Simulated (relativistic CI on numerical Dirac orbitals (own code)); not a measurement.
**Calculated levels, Lv LXVI**

Calculated at this level of theory: Dirac-Coulomb-Breit CI, orbitals from a KLI potential per configuration, QED by a radiative potential, unscaled Slater integrals (own radial code, finite nucleus).

Configurations in the expansion (outside the closed core [Ar] 3d10 4p6 4d10): 4s²4f⁵, 4s²4f⁴5s, 4s²4f³5s², 4s²4f⁴5p, 4s²4f³5s5p, 4s4f⁶, 4s²4f³5p², 4s²4f⁴6s. Levels of other configurations are missing.

The lowest level is 4s²4f⁵ ⁴G°5/2, with 33 % of that term; Hund's rules for 4s²4f⁵ give ⁶H° with J = 5/2, of which the calculation keeps J, while another term leads.

```
No.  Configuration  Term     J  E (cm⁻¹)   %  Lifetime (s)
  1         4s²4f⁵   ⁴G°   5/2         0  33              
  2         4s²4f⁵   ⁴G°   7/2    372941  41      5.53e-07
  3         4s²4f⁵   ⁶H°   5/2    389004  29      6.47e-07
  4         4s²4f⁵   ⁴F°   3/2    398312  39      1.06e-06
  5         4s²4f⁵   ²L°  15/2    421174  31              
  6         4s²4f⁵   ⁴D°   1/2    422905  37      1.17e-03
  7         4s²4f⁵   ²H°   9/2    441354  26      1.98e-04
  8         4s²4f⁵   ²I°  11/2    454717  23      3.60e-02
  9         4s²4f⁵   ²K°  13/2    462170  25      1.97e-03
 10         4s²4f⁵   ²G°   7/2    491652  23      2.02e-05
 11         4s²4f⁵   ²H°   9/2    520885  21      1.43e-04
 12         4s²4f⁵   ²D°   5/2    540407  21      7.41e-06
 13         4s²4f⁵   ²H°  11/2    557086  25      1.98e-04
 14         4s²4f⁵   ⁴P°   3/2    565348  25      3.77e-05
 15         4s²4f⁵   ²F°   7/2    693461  26      1.70e-05
 16         4s²4f⁵   ⁶H°   9/2    780050  43      3.13e-07
 17         4s²4f⁵   ⁶F°   5/2    798147  35      3.01e-07
 18         4s²4f⁵   ⁴M°  15/2    802466  36      6.28e-07
 19         4s²4f⁵   ⁶F°   7/2    805717  23      3.73e-07
 20         4s²4f⁵   ⁴F°   3/2    813362  43      4.51e-07
 21         4s²4f⁵   ⁶H°  11/2    814338  37      6.04e-07
 22         4s²4f⁵   ⁶F°   1/2    815331  47      4.28e-07
 23         4s²4f⁵   ⁴M°  17/2    819701  50      9.16e-07
 24         4s²4f⁵   ⁴L°  13/2    822299  29      6.82e-07
 25         4s²4f⁵   ⁴F°   5/2    839125  21      4.70e-07
 26         4s²4f⁵   ⁴G°   7/2    852359  37      8.63e-07
 27         4s²4f⁵   ²N°  21/2    855306  46              
 28         4s²4f⁵   ⁴I°   9/2    855570  25      7.89e-07
 29         4s²4f⁵   ²N°  19/2    859337  39      1.27e-03
 30         4s²4f⁵   ⁴L°  15/2    860570  45      1.40e-06
 31         4s²4f⁵   ²M°  17/2    867403  53      4.07e-04
 32         4s²4f⁵   ⁴P°   3/2    867652  39      9.53e-07
 33         4s²4f⁵   ⁴H°   9/2    870562  36      1.09e-06
 34         4s²4f⁵   ⁴K°  13/2    872493  28      1.24e-06
 35         4s²4f⁵   ²H°  11/2    873373  25      1.72e-06
 36         4s²4f⁵   ²K°  13/2    883117  32      2.09e-06
 37         4s²4f⁵   ⁴I°   9/2    896581  26      7.43e-07
 38         4s²4f⁵   ⁴G°  11/2    898700  26      7.81e-07
 39         4s²4f⁵   ⁴G°   5/2    907171  35      1.55e-06
 40         4s²4f⁵   ²K°  15/2    912418  41      3.28e-06
 41         4s²4f⁵   ²F°   7/2    921570  27      1.20e-06
 42         4s²4f⁵   ²H°  11/2    931416  32      1.21e-06
 43         4s²4f⁵   ⁴G°   5/2    933524  43      5.37e-07
 44         4s²4f⁵   ⁴H°   7/2    943449  35      1.87e-06
 45         4s²4f⁵   ²D°   3/2    944714  31      1.01e-06
 46         4s²4f⁵   ²H°  11/2    950286  39      1.49e-06
 47         4s²4f⁵   ²I°  13/2    956739  29      1.78e-06
 48         4s²4f⁵   ²G°   9/2    957828  30      4.21e-06
 49         4s²4f⁵   ²F°   7/2    958816  27      8.00e-07
 50         4s²4f⁵   ²D°   5/2    959758  36      1.70e-06
 51         4s²4f⁵   ⁴P°   1/2    999214  46      5.06e-07
 52         4s²4f⁵   ⁴F°   3/2   1008394  33      4.60e-07
 53         4s²4f⁵   ⁴I°   9/2   1016682  25      6.06e-07
 54         4s²4f⁵   ⁴I°  13/2   1022677  31      1.02e-06
 55         4s²4f⁵   ⁶P°   7/2   1022839  31      8.43e-07
 56         4s²4f⁵   ²L°  17/2   1038415  43      1.19e-05
 57         4s²4f⁵   ²H°  11/2   1050519  33      4.68e-06
 58         4s²4f⁵   ²H°   9/2   1061974  33      3.40e-06
 59         4s²4f⁵   ²K°  15/2   1081901  39      1.54e-05
 60         4s²4f⁵   ²I°  13/2   1094099  41      7.57e-06
 61         4s²4f⁵   ²H°  11/2   1094604  36      3.47e-06
 62         4s²4f⁵   ⁴F°   9/2   1101260  28      1.46e-06
 63         4s²4f⁵   ²F°   7/2   1101353  40      2.42e-06
 64         4s²4f⁵   ⁴D°   5/2   1104485  34      1.03e-06
 65         4s²4f⁵   ⁴F°   5/2   1120421  31      1.33e-06
 66         4s²4f⁵   ²P°   3/2   1134410  35      4.18e-06
 67         4s²4f⁵   ²P°   1/2   1161387  48      1.07e-05
 68         4s²4f⁵   ²G°   7/2   1174818  35      1.12e-05
 69         4s²4f⁵   ²H°   9/2   1195234  41      7.63e-06
 70         4s²4f⁵   ⁶H°  11/2   1209255  37      2.39e-07
```

Energies count from the lowest computed level; ° marks odd parity; lifetimes are radiative, by E1, M1, E2, M2 decay to levels of this space only; some are left blank where a channel outside the calculation adds to the decay or the decay crosses a small, uncertain gap.

The mean weight of the leading LS term, summed over parents, in these 70 levels is 34 %, and that of the leading jj configuration (from the same eigenvectors) 97 %, so jj coupling describes them better and the LS labels are nominal.

At this charge energies of transitions that change n are usually good to better than 1 %, and those within a shell (Δn = 0) to a few per cent.

LS names give the leading component of a level, which can be under half, so a name can repeat, a term be missing and a line seem to break the LS rules.

Timing: the run behind this took 1.8 s on one thread (processor not recorded).
